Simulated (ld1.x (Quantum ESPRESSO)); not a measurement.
# Pseudopotential generation for gold: ultrasoft, LDA (PZ), scalar-relativistic.

Input for ld1.x (Quantum ESPRESSO) 7.5:

```
&input
   title='Au', zed=79., rel=1, dft='PZ', iswitch=3,
   config='[Xe] 4f14 5d10 6s0 6p0',
   nld=3, rlderiv=2.30, eminld=-7.0, emaxld=5.0, deld=0.02
 /
 &inputp
   pseudotype=3, tm=.true., lloc=-1, rcloc=2.05,
   nlcc=.true.,
   file_pseudopw='Au.UPF', file_wfcaegen='ae.wfc', file_wfcncgen='nc.wfc', file_beta='beta', file_chi='chi', file_wfcusgen='us.wfc'
 /
6
6S  1  0   0.00   0.00  1.45  1.90  0.0
6S  1  0   0.00   0.20  1.45  1.90  0.0
5P  2  1   6.00   0.00  1.40  1.70  0.0
6P  3  1   0.00   0.00  1.40  1.70  0.0
5D  3  2  10.00   0.00  1.80  2.10  0.0
5D  3  2   0.00   0.60  1.80  2.10  0.0
 &test
   configts(1)='5p6 5d10 6s0 6p0'
 /
```

Command:

```bash
ld1.x < Au.in > Au.out
```

Output (shortened: banner, matrices, multipoles, cross overlaps and the repeated all-electron block are left out):

```
Program LD1 v.7.5
     --------------------------- All-electron run ----------------------------

     Au
     scalar relativistic calculation

     atomic number is 79.00
     dft =PZ   lsd =0 sic =0 latt =0  beta=0.20 tr2=1.0E-14
     Exchange-correlation= PZ
                           (   1   1   0   0   0   0   0)
     mesh =1279 r(mesh) = 100.03820 a.u. xmin = -7.00 dx = 0.01250
     1 Ry =  13.60569312 eV, c = 137.03599908

     n l     nl                  e(Ry)          e(Ha)          e(eV)
     1 0     1S 1( 2.00)     -5933.7095     -2966.8547    -80732.2305
     2 0     2S 1( 2.00)     -1047.5413      -523.7706    -14252.5248
     2 1     2P 1( 6.00)      -905.9376      -452.9688    -12325.9094
     3 0     3S 1( 2.00)      -247.7008      -123.8504     -3370.1413
     3 1     3P 1( 6.00)      -206.6399      -103.3199     -2811.4787
     4 0     4S 1( 2.00)       -54.2063       -27.1031      -737.5139
     4 1     4P 1( 6.00)       -40.7398       -20.3699      -554.2931
     3 2     3D 1(10.00)      -162.7333       -81.3667     -2214.0997
     5 0     5S 1( 2.00)        -8.6250        -4.3125      -117.3488
     5 1     5P 1( 6.00)        -5.0474        -2.5237       -68.6729
     4 2     4D 1(10.00)       -24.5782       -12.2891      -334.4034
     4 3     4F 1(14.00)        -6.6237        -3.3119       -90.1206
     5 2     5D 1(10.00)        -1.1481        -0.5740       -15.6201
     6 0     6S 1( 0.00)        -0.9998        -0.4999       -13.6028
     6 1     6P 1( 0.00)        -0.5063        -0.2532        -6.8891

     final scf error:  6.4E-15 reached in  28 iterations

     Etot =  -38002.022189 Ry,  -19001.011095 Ha, -517043.851962 eV

     Ekin =   42520.000340 Ry,   21260.000170 Ha,  578514.076217 eV
     Encl =  -94540.134968 Ry,  -47270.067484 Ha,-1286284.064181 eV
     Eh   =   14721.301803 Ry,    7360.650901 Ha,  200293.514699 eV
     Exc  =    -703.189364 Ry,    -351.594682 Ha,   -9567.378696 eV

     normalization and overlap integrals

     s(1S/1S) =  1.000000  <r> =   0.0169  <r2> =    0.0004  r(max) =   0.0104
     s(2S/2S) =  1.000000  <r> =   0.0712  <r2> =    0.0060  r(max) =   0.0604
     s(2P/2P) =  1.000000  <r> =   0.0643  <r2> =    0.0050  r(max) =   0.0501
     s(3S/3S) =  1.000000  <r> =   0.1840  <r2> =    0.0387  r(max) =   0.1704
     s(3P/3P) =  1.000000  <r> =   0.1852  <r2> =    0.0398  r(max) =   0.1683
     s(4S/4S) =  1.000000  <r> =   0.4073  <r2> =    0.1872  r(max) =   0.3841
     s(4P/4P) =  1.000000  <r> =   0.4339  <r2> =    0.2140  r(max) =   0.4038
     s(3D/3D) =  1.000000  <r> =   0.1677  <r2> =    0.0329  r(max) =   0.1378
     s(5S/5S) =  1.000000  <r> =   0.9261  <r2> =    0.9629  r(max) =   0.8441
     s(5P/5P) =  1.000000  <r> =   1.0724  <r2> =    1.3027  r(max) =   0.9565
     s(4D/4D) =  1.000000  <r> =   0.4586  <r2> =    0.2431  r(max) =   0.4088
     s(4F/4F) =  1.000000  <r> =   0.4987  <r2> =    0.3017  r(max) =   0.3746
     s(5D/5D) =  1.000000  <r> =   1.5769  <r2> =    2.9635  r(max) =   1.2129
     s(6S/6S) =  1.000000  <r> =   2.6140  <r2> =    7.7342  r(max) =   2.2379
     s(6P/6P) =  1.000000  <r> =   3.5560  <r2> =   14.4383  r(max) =   2.9834

     ------------------------ End of All-electron run ------------------------

     --------------------- Generating US pseudopotential ---------------------

      Generating local potential from pseudized AE potential:
      Matching radius rcloc =   2.0500

      Local pseudo, rcloc= 2.025 Estimated cut-off energy=     5.90 Ry

      Computing core charge for nlcc:

       r > 0.77 : true rho core
       r < 0.77 : rho core = a sin(br)/r    a=  44.37  b=   3.39

      Integrated core pseudo-charge :  14.38

      Wfc   6S  rcut= 1.463  Using Troullier-Martins method
      Wfc-us  6S rcutus= 1.879  Estimated cut-off energy=    33.92 Ry

      Wfc   6S  rcut= 1.463  Using Troullier-Martins method
      Wfc-us  6S rcutus= 1.879  Estimated cut-off energy=    12.85 Ry

      Wfc   5P  rcut= 1.392  Using Troullier-Martins method
      Wfc-us  5P rcutus= 1.700  Estimated cut-off energy=    29.76 Ry

      Wfc   6P  rcut= 1.392  Using Troullier-Martins method
      Wfc-us  6P rcutus= 1.700  Estimated cut-off energy=    54.92 Ry

      Wfc   5D  rcut= 1.787  Using Troullier-Martins method
      Wfc-us  5D rcutus= 2.076  Estimated cut-off energy=    27.25 Ry

      Wfc   5D  rcut= 1.787  Using Troullier-Martins method
      Wfc-us  5D rcutus= 2.076  Estimated cut-off energy=    45.96 Ry

     ------------------- End of pseudopotential generation -------------------

     Computing logarithmic derivative in   2.30902

       Warning: n=1, l=0 expected 0 nodes, found 1
       Setting wfc to zero for this iteration
       (This warning will only be printed once per wavefunction)

       Zero norm: self consistency problem; state:  3 (l=  0, j=0.0)
     Computing logarithmic derivative in   2.30902
     Computing the partial wave expansion
     R is outside the sphere for l=    0 j= 0.00
     R is outside the sphere for l=    0 j= 0.00
     R is outside the sphere for l=    1 j= 0.00
     R is outside the sphere for l=    1 j= 0.00
     R is outside the sphere for l=    2 j= 0.00
     R is outside the sphere for l=    2 j= 0.00

     ---------------------- Testing the pseudopotential ----------------------

     Au
     scalar relativistic calculation

     atomic number is 79.00   valence charge is 17.00
     dft =PZ   lsd =0 sic =0 latt =0  beta=0.20 tr2=1.0E-14
     mesh =1279 r(mesh) = 100.03820 xmin = -7.00 dx = 0.01250

     n l     nl             e AE (Ry)        e PS (Ry)    De AE-PS (Ry)
     2 1     5P   1( 6.00)       -5.04736       -5.04736       -0.00000
     3 2     5D   1(10.00)       -1.14806       -1.14806        0.00000
     1 0     6S   1( 0.00)       -0.99979       -0.99979        0.00000
     3 1     6P   1( 0.00)       -0.50634       -0.42970       -0.07663  !

     eps = 2.2E-17  iter =  4

     Etot =  -38002.022189 Ry,  -19001.011095 Ha, -517043.851962 eV
     Etotps =  -241.526386 Ry,    -120.763193 Ha,   -3286.133892 eV

     Ekin =      58.798622 Ry,      29.399311 Ha,     799.996008 eV
     Encl =    -394.019254 Ry,    -197.009627 Ha,   -5360.905049 eV
     Ehrt =     167.896087 Ry,      83.948043 Ha,    2284.342633 eV
     Ecxc =     -63.234131 Ry,     -31.617066 Ha,    -860.344182 eV
     (Ecc =     -36.177365 Ry,     -18.088682 Ha,    -492.218120 eV)
     Epseu=     -10.967710 Ry,      -5.483855 Ha,    -149.223301 eV

     ---------------------- End of pseudopotential test ----------------------
```

A Bessel basis up to 400 Ry misses an occupied level by 0.70 Ry, so cutoffs and ghosts were not judged. Its overlap operator is not positive definite in a basis up to 400 Ry (lowest eigenvalue s -0.21), so the file is unfit for use: the generalised eigenproblem breaks down once the basis is large enough, and its test numbers describe a broken file.

Generation and configuration tests took about 7 s on one core of a shared server CPU.

Transferability test of the new file with ld1.x, input:

```
&input
   title='Au', zed=79., rel=1, dft='PZ', iswitch=2,
   config='[Xe] 4f14 5d10 6s0 6p0'
 /
 &test
   file_pseudo='Au.UPF', nconf=10,
   configts(1)='5p6 5d10 6s0 6p0',
   configts(2)='5p6 5d10 6s1 6p0',
   configts(3)='5p6 5d9 6s0 6p0',
   configts(4)='5p6 5d8 6s0 6p0',
   configts(5)='5p6 5d9 6s1 6p0',
   configts(6)='5p6 5d9 6s1 6p1',
   configts(7)='5p6 5d9 6s2 6p0',
   configts(8)='5p6 5d10 6s0 6p1',
   configts(9)='5p6 5d10 6s1 6p0', lsdts(9)=1,
   configts(10)='5p6 5d9 6s0 6p0', lsdts(10)=1
 /
```

```bash
ld1.x < Au.test.in > Au.test.out
```

Pseudopotential blocks of its output, shortened (energy terms left out; the distinct warnings before each block abridged to one line each):

```
     Warning: n=1, l=0 expected 0 nodes, found 1
     ---------------------- Testing the pseudopotential ----------------------

     n l     nl             e AE (Ry)        e PS (Ry)    De AE-PS (Ry)
     2 1     5P   1( 6.00)       -5.04736       -5.04736       -0.00000
     3 2     5D   1(10.00)       -1.14806       -1.14806        0.00000
     1 0     6S   1( 0.00)       -0.99979       -0.99979        0.00000
     3 1     6P   1( 0.00)       -0.50634       -0.42970       -0.07663  !

     eps = 2.1E-17  iter =  4

     Etot =  -38002.022189 Ry,  -19001.011095 Ha, -517043.851962 eV
     Etotps =  -241.526386 Ry,    -120.763193 Ha,   -3286.133892 eV

     ---------------------- End of pseudopotential test ----------------------

          BEWARE! Errors in PS-KS equations
     Warning: n=2, l=1 expected 0 nodes, found 1
     Warning: n=3, l=2 expected 0 nodes, found 1
     ---------------------- Testing the pseudopotential ----------------------

     n l     nl             e AE (Ry)        e PS (Ry)    De AE-PS (Ry)
     2 1     5P   1( 6.00)       -4.41443       -5.04736        0.63293  !
     3 2     5D   1(10.00)       -0.52309       -1.14806        0.62497  !
     1 0     6S   1( 1.00)       -0.44762       -0.44762        0.00000
     3 1     6P   1( 0.00)       -0.06516       -0.06088       -0.00429

     eps = 1.8E-15  iter = 29

     Etot =  -38002.740594 Ry,  -19001.370297 Ha, -517053.626353 eV
     Etotps =  -241.974009 Ry,    -120.987004 Ha,   -3292.224108 eV
     dEtot_ae =      -0.718404 Ry
     dEtot_ps =      -0.447623 Ry,   Delta E=      -0.270782 Ry

     ---------------------- End of pseudopotential test ----------------------

          ---------------------- Testing the pseudopotential ----------------------

     n l     nl             e AE (Ry)        e PS (Ry)    De AE-PS (Ry)
     2 1     5P   1( 6.00)       -5.99844       -6.02347        0.02502  !
     3 2     5D   1( 9.00)       -2.03052       -2.04131        0.01079  !
     1 0     6S   1( 0.00)       -1.70315       -1.70315        0.00000
     3 1     6P   1( 0.00)       -1.08926       -0.95697       -0.13229  !

     eps = 4.9E-15  iter = 18

     Etot =  -38000.441906 Ry,  -19000.220953 Ha, -517022.351109 eV
     Etotps =  -239.940767 Ry,    -119.970384 Ha,   -3264.560447 eV
     dEtot_ae =       1.580284 Ry
     dEtot_ps =       1.585619 Ry,   Delta E=      -0.005335 Ry

     ---------------------- End of pseudopotential test ----------------------

          ---------------------- Testing the pseudopotential ----------------------

     n l     nl             e AE (Ry)        e PS (Ry)    De AE-PS (Ry)
     2 1     5P   1( 6.00)       -7.05433       -7.10485        0.05052  !
     3 2     5D   1( 8.00)       -3.00733       -3.03216        0.02482  !
     1 0     6S   1( 0.00)       -2.47646       -2.47646        0.00000
     3 1     6P   1( 0.00)       -1.75223       -1.55221       -0.20002  !

     eps = 5.9E-15  iter = 16

     Etot =  -37997.930679 Ry,  -18998.965339 Ha, -516988.184125 eV
     Etotps =  -237.411545 Ry,    -118.705772 Ha,   -3230.148622 eV
     dEtot_ae =       4.091511 Ry
     dEtot_ps =       4.114841 Ry,   Delta E=      -0.023331 Ry

     ---------------------- End of pseudopotential test ----------------------

          BEWARE! Errors in PS-KS equations
     ---------------------- Testing the pseudopotential ----------------------

     n l     nl             e AE (Ry)        e PS (Ry)    De AE-PS (Ry)
     2 1     5P   1( 6.00)       -5.26861       -6.02347        0.75486  !
     3 2     5D   1( 9.00)       -1.31792       -2.04131        0.72339  !
     1 0     6S   1( 1.00)       -1.08260       -1.08260        0.00000
     3 1     6P   1( 0.00)       -0.55912       -0.38686       -0.17226  !

     eps = 6.9E-15  iter = 22

     Etot =  -38001.831097 Ry,  -19000.915549 Ha, -517041.252021 eV
     Etotps =  -241.023367 Ry,    -120.511683 Ha,   -3279.289966 eV
     dEtot_ae =       0.191092 Ry
     dEtot_ps =       0.503019 Ry,   Delta E=      -0.311927 Ry

     ---------------------- End of pseudopotential test ----------------------

          BEWARE! Errors in PS-KS equations
     ---------------------- Testing the pseudopotential ----------------------

     n l     nl             e AE (Ry)        e PS (Ry)    De AE-PS (Ry)
     2 1     5P   1( 6.00)       -4.76834       -5.84817        1.07983  !
     3 2     5D   1( 9.00)       -0.81985       -1.86631        1.04646  !
     1 0     6S   1( 1.00)       -0.61980       -0.61980        0.00000
     3 1     6P   1( 1.00)       -0.16832       -0.17696        0.00865  !

     eps = 5.4E-15  iter = 56

     Etot =  -38002.188061 Ry,  -19001.094030 Ha, -517046.108760 eV
     Etotps =  -240.781244 Ry,    -120.390622 Ha,   -3275.995719 eV
     dEtot_ae =      -0.165872 Ry
     dEtot_ps =       0.745142 Ry,   Delta E=      -0.911014 Ry

     ---------------------- End of pseudopotential test ----------------------

          BEWARE! Errors in PS-KS equations
     ---------------------- Testing the pseudopotential ----------------------

     n l     nl             e AE (Ry)        e PS (Ry)    De AE-PS (Ry)
     2 1     5P   1( 6.00)       -4.61362       -6.02347        1.40985  !
     3 2     5D   1( 9.00)       -0.67311       -2.04131        1.36821  !
     1 0     6S   1( 2.00)       -0.51174       -0.51174        0.00000
     3 1     6P   1( 0.00)       -0.09155       -0.11902        0.02747  !

     eps = 6.6E-15  iter = 35

     Etot =  -38002.622901 Ry,  -19001.311451 Ha, -517052.025066 eV
     Etotps =  -240.964242 Ry,    -120.482121 Ha,   -3278.485530 eV
     dEtot_ae =      -0.600712 Ry
     dEtot_ps =       0.562144 Ry,   Delta E=      -1.162856 Ry

     ---------------------- End of pseudopotential test ----------------------
```

The test run then stopped with an error in chargeps: “negative rho”.
